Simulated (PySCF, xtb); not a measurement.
One start, two levels: Al2Cl2, start arrangement: one intended bridge.

```xyz
4

Al    -0.6045    -1.4864    -1.2140
Al     0.1433     0.0989     0.4546
Cl     0.8017     0.5495     2.5452
Cl    -0.3405     0.8382    -1.7858
```
Charge 0, spin multiplicity 1.

With GFN2-xTB in xtb the first stationary point (minimum) lies 20.3 kcal/mol below the start; the atoms rearrange to a network that is planar, 3 bonds (2 Al with 2 neighbours, 2 Cl with 1 neighbour), SMILES [Cl][Al][Al][Cl]; point group Cs.

Task: What does PBE-D3(BJ)/def2-SVP, restricted, density fitting as run in PySCF 2.14.0 give from the same start?

Result: A different structure: the first stationary point (minimum) lies 19.6 kcal/mol below the start; the network of the start is kept, and the end is planar, 4 bonds (1 Al with 2 neighbours, 1 Al with 3 neighbours, 1 Cl with 1 neighbour, 1 Cl with 2 neighbours); point group Cs.
Distances (Å): Al1–Al2 2.784, Al1–Cl4 2.415, Al2–Cl3 2.146, Al2–Cl4 2.501; angles (°): Al2–Al1–Cl4 57.0, Al1–Al2–Cl3 155.7, Al1–Al2–Cl4 54.1, Cl3–Al2–Cl4 101.6, Al1–Cl4–Al2 69.0. PBE-D3(BJ): Another start of this set ends 6.92 kcal/mol lower at this level ([Al]1<-[Cl][Al]<-[Cl]1; D2h). Bonds are judged by distance (1.2 times the sum of covalent radii, 1.32 for bridging hydrogen, 1.5 where pieces are held stiffly; atoms across a flat four-ring of two O, N, S or halogen bridges, and doubly bridged s-block atoms, are not joined).
